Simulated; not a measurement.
Polarisability of the fermium ion Fm+, [Rn] 5f12 7s1, at imaginary frequency. All-electron calculation, scalar-relativistic Kohn-Sham, PBE, spin-polarised, spherical densities, finite nucleus; open shells are filled with parallel spins first (spin-orbit coupling, left out, can overturn this in heavy ions); Fermi nuclear charge, rms radius 5.89 fm (estimated from 0.836 A^(1/3) + 0.57 fm). Program: a radial shooting solver on a logarithmic mesh with Libxc functionals. Response by self-consistent Sternheimer equations with the Hartree and adiabatic LDA kernel, the relativistic mass of each level held fixed and spin-orbit coupling left out.

| w (hartree) | alpha1(iw) (bohr^3) |
|---|---|
| 0.00266 | 48.15 |
| 0.0143 | 47.88 |
| 0.0360 | 46.43 |
| 0.0697 | 42.38 |
| 0.118 | 35.11 |
| 0.186 | 26.29 |
| 0.280 | 18.50 |
| 0.413 | 12.89 |
| 0.605 | 9.136 |
| 0.892 | 6.483 |
| 1.35 | 4.399 |
| 2.12 | 2.697 |
| 3.59 | 1.398 |
| 6.94 | 0.5416 |
| 17.5 | 0.1210 |

Static values: alpha1 = 48.16 bohr^3 (7.137 angstrom^3; uncoupled 77.17). C6 = 414.2, triple-dipole C9 = 13080 atomic units. One-pole (London) frequency 4 C6 / (3 alpha1^2) = 0.238 hartree, against 0.364 for minus the highest occupied eigenvalue.

The calculation behind this took 2 s of wall time on one thread (processor not recorded).
